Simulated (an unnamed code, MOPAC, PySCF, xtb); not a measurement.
Dimer: PH3 (SMILES P) (first 4 atoms) with HI (SMILES I); geometry from B3LYP-D3(BJ)/def2-TZVP.
(charge 0, multiplicity 1):
| atom | x (Å) | y (Å) | z (Å) |
|---|---|---|---|
| P | -0.4959 | -0.5533 | 0.4139 |
| H | -1.8481 | -0.6696 | 0.0101 |
| H | -0.1615 | 0.3996 | -0.5789 |
| H | -0.0545 | -1.6663 | -0.3421 |
| I | 0.5510 | -0.0275 | 4.4590 |
| H | 0.1501 | -0.2319 | 2.8916 |

Monomers are frozen at their geometry in the pair; levels with a basis set take the counterpoise correction. Rows marked so take none.

Correlated levels freeze the cores. Filled d and f shells under p-block atoms count as core. CBS: X⁻³ extrapolation of the correlation energy, Hartree–Fock from the larger set. Rows in STO-3G carry no dispersion term and start afresh at each structure; the Pople sets are all-electron and without relativity. The state reached by PM6 isn't checked.

Programs: unnamed code (Gaussian orbitals); MOPAC for PM6 (differences of heats of formation); PySCF for STO-3G rows, the dispersion terms; xtb for the GFN methods.  In def2 rows elements past Kr take small-core potentials, without spin–orbit coupling.

```tsv
level	interaction energy (kJ/mol)
PM6	-9.4
GFN1-xTB	-6.9
GFN2-xTB	-13.6
HF/STO-3G (no counterpoise)	-8.0
BLYP-D4/def2-TZVPPD	-11.0
revPBE/def2-TZVPPD	(withheld)
B3LYP-D4/def2-TZVPPD	-10.8
BHLYP-D4/def2-TZVPPD	(withheld)
MP2/CBS(def2-TZVPPD, def2-QZVPPD) + ΔCCSD(T)/def2-TZVPPD	-8.1
```

Task: Complete the blanks.

Result: 
- revPBE/def2-TZVPPD, interaction energy (kJ/mol): -5.2
- BHLYP-D4/def2-TZVPPD, interaction energy (kJ/mol): -10.0

The unnamed code is an electronic-structure program.
